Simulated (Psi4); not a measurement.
Sn (SMILES [Sn]), triplet (core potentials on Sn).

The Psi4 input:
```
memory 2 GB

molecule {
0 3
Sn    0.00000000    0.00000000    0.00000000
}

set {
  basis def2-svpd
  reference uks
  scf_type pk
  puream true
  d_convergence 1e-8
  dft_radial_points 99
  dft_spherical_points 590
}

energy('r2scan')
print_variables()
```

**Question.** Predict the <S^2> from Psi4 with R2SCAN/def2-SVPD.

**Answer.** 2.005

**Question.** What number of basis functions does R2SCAN/def2-SVPD give?

**Answer.** 32

These values belong to the state on which the SCF converged, which isn't shown to be the lowest.
